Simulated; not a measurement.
One change: `BOCF` becomes `BOC(F)Cl`.

PBE0-D4/def2-TZVP geometries, multiplicity 1. Each molecule was computed in one conformer, which needn't be the lowest.

```tsv
property	`BOCF`
size of the dipole moment (ωB97M-V/def2-TZVPP) / D	1.72
LUMO energy (B3LYP/def2-TZVPP) / eV	-1.05
HOMO energy (PBE/def2-TZVPP) / eV	-7.55
HOMO–LUMO gap (B3LYP/def2-TZVPP) / eV	7.84
HOMO–LUMO gap (ωB97M-V/def2-TZVPP) / eV	12.57
zero-point energy (PBE0-D4/def2-TZVP) / kJ/mol	150.1
```

Task: Give the same properties after the change, and the shifts. (An estimate is asked.)

Result: The calculation gave: 
```json
{"property": "size of the dipole moment (ωB97M-V/def2-TZVPP) / D", "`BOC(F)Cl`": "1.73", "shift": "0.01"}
{"property": "LUMO energy (B3LYP/def2-TZVPP) / eV", "`BOC(F)Cl`": "-1.46", "shift": "-0.41"}
{"property": "HOMO energy (PBE/def2-TZVPP) / eV", "`BOC(F)Cl`": "-7.86", "shift": "-0.31"}
{"property": "HOMO–LUMO gap (B3LYP/def2-TZVPP) / eV", "`BOC(F)Cl`": "7.59", "shift": "-0.25"}
{"property": "HOMO–LUMO gap (ωB97M-V/def2-TZVPP) / eV", "`BOC(F)Cl`": "12.37", "shift": "-0.20"}
{"property": "zero-point energy (PBE0-D4/def2-TZVP) / kJ/mol", "`BOC(F)Cl`": "125.0", "shift": "-25.1"}
```

With PBE0 the HOMO falls by 0.23 eV and the LUMO falls by 0.42 eV, so the gap narrows by about 0.19 eV. PBE moves the HOMO by -0.31 eV and ωB97M-V by -0.20 eV. Dipoles are sizes alone; their direction can turn.

B3LYP here is the variant with VWN-RPA as its local correlation; programs differ in this.

Positive LUMOs are unbound, so they and the gaps depend on the basis.

Wall-clock times of runs on species here (8 atoms): PBE0-D4/def2-TZVPP single point (2 runs), 2.1 to 4 s each; B97M-V/def2-TZVPP single point (2 runs), 7.5 to 14 s each; wB97M-V/def2-TZVPP single point (2 runs), 8 to 16 s each; PBE0-D4/def2-TZVP relaxation (2 runs), 27 to 54 s each; PBE0-D4/def2-TZVP vibrational analysis (2 runs), 76 s to 2.7 min each. They ran on 2 threads of Arm Neoverse V1. The hosts were shared with other jobs. The program was a development build.
